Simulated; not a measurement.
Sn3+, 47 electrons, occupied as [Kr] 4d10 5s1. Method: scalar-relativistic Kohn-Sham, AM05, spin-polarised, spherical densities, finite nucleus; open shells are filled with parallel spins first (spin-orbit coupling, left out, can overturn this in heavy ions); Fermi nuclear charge, rms radius 4.6519 fm; computed with a radial shooting solver on a logarithmic mesh with Libxc functionals.

Radial electron density D(r) = 4 pi r^2 rho(r):

```
   r/bohr * D(r) (the largest magnitude, 81.5, reaches the edge; | marks zero)
 0.002708 |     *
 0.003612 |        *
 0.004817 |            *
 0.006374 |                  *
 0.008502 |                          *
  0.01125 |                                 *
    0.015 |                                        *
  0.01985 |                                          *
  0.02648 |                                         *
  0.03503 |                                     *
  0.04672 |                                      *
  0.06232 |                                              *
  0.08245 |                                                      *
     0.11 |                                                   *
   0.1455 |                                        *
   0.1941 |                                       *
   0.2568 |                                             *
   0.3425 |                                    *
   0.4532 |                  *
   0.6044 |             *
   0.8061 |               *
    1.067 |          *
    1.423 |    *
    1.882 | *
    2.511 *
    3.322 *
     4.43 *
    5.862 *
```

D(r) has 4 maxima, at r = 0.0203, 0.0900, 0.263, 0.781 bohr, and minima at 0.0398, 0.174, 0.571 bohr, inside which lie 1.99, 11.21, 29.01 electrons.

The calculation behind this took 0.17 s on one thread (processor not recorded).
